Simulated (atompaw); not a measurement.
**Building the PAW (atompaw) potential for Rb (Z = 37) (PBE, scalar-relativistic).**

```json
{"Element": "rubidium (Rb)", "Generator": "atompaw 4.2.0.5", "Type": "PAW", "Functional": "PBE", "Relativity": "scalar-relativistic", "Frozen core": "[Kr]", "Valence charge": "1", "Reference configuration": "5s1 5p0", "Partial waves": "5s (bound): rc 3.00 bohr; 5s channel at 0.65 Ry: rc 3.00 bohr; 5p (bound, empty): rc 3.00 bohr; 5p channel at 0.3 Ry: rc 3.00 bohr; 4d channel at -0.2 Ry: rc 3.00 bohr; 4d channel at 1.7 Ry: rc 2.04 bohr", "Local potential": "bessel scheme, radius 2.15 bohr", "Core correction": "smooth core density matched at 1.65 bohr", "Augmentation charge": "gaussian compensation charge, radius 2.25 bohr; PAW radius 3.00 bohr; waves and projectors: custom polynom2 7 10 vanderbiltortho"}
```

(1) Estimate the cutoffs (Ry, on a coarse ladder) from which the occupation-weighted sum of valence levels, in a spherical-Bessel basis at the reference potential, stays within 10 and 1 mRy of its value at 400 Ry.

(2) What does a ghost test show?

(3) Is the overlap operator S = 1 + Σ q|β⟩⟨β| positive definite (Bessel basis up to 400 Ry)?

Results:

(1) 6 Ry and 6 Ry.

(2) Ghost states, extra bound levels that the all-electron valence spectrum of the same l lacks: s at -20.2 eV, p at -15.4 eV. A true bound ghost makes a file unfit for plane-wave use.

(3) Yes: its lowest eigenvalue is 0.45 (s channel).

Timing: the atompaw run behind this took 4.6 s on one thread (processor not recorded).
